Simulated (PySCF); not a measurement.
[W(NH2)4(CH3)2], neutral singlet in the gas phase. 

Cartesian coordinates (Å):
```xyz
21

W     -0.0342     0.0158    -0.1413
N     -1.1824     1.6194    -0.2159
H     -2.1716     1.6748    -0.4401
H     -0.8148     2.5171     0.0906
N      1.4648     0.9220     0.8704
H      1.5152     1.0375     1.8807
H      2.2218     1.4456     0.4329
N     -1.4722    -0.5615    -1.4413
H     -1.6835    -1.5215    -1.7066
H     -2.0120     0.0760    -2.0251
N      1.4176     0.0120    -1.4783
H      1.1962    -0.1204    -2.4624
H      2.4204     0.0251    -1.3170
C      0.0034    -2.1712     0.0035
H      0.1049    -2.6517    -0.9824
H     -0.8508    -2.6091     0.5407
H      0.9199    -2.3904     0.5813
C     -0.5517    -0.3443     1.9578
H     -0.5671     0.5856     2.5477
H      0.0789    -1.0907     2.4628
H     -1.5842    -0.7374     1.9210
```
Charge 0, multiplicity 1.

All levels are single points at this geometry (r2SCAN-D4/def2-SVP); Pople sets use spherical d functions. Orbital energies aren't observables, and empty levels follow the basis.

B3LYP/6-31G* (LANL2DZ on W) in PySCF gives HOMO (eV) = -5.73.

### Question
Estimate the HOMO (eV) from each of these levels: B3LYP-D3(BJ)/def2-TZVP in PySCF; TPSSh-D3(BJ)/def2-TZVP in PySCF; M06-2X/6-31G* (LANL2DZ on W) in PySCF; SVWN5/6-31G* (LANL2DZ on W) in PySCF; HF/6-31G* (LANL2DZ on W) in PySCF.

### Answer

```
level                                  HOMO (eV)
-------------------------------------  ---------
B3LYP-D3(BJ)/def2-TZVP in PySCF            -6.14
TPSSh-D3(BJ)/def2-TZVP in PySCF            -5.65
M06-2X/6-31G* (LANL2DZ on W) in PySCF      -7.24
SVWN5/6-31G* (LANL2DZ on W) in PySCF       -4.82
HF/6-31G* (LANL2DZ on W) in PySCF          -9.08
```
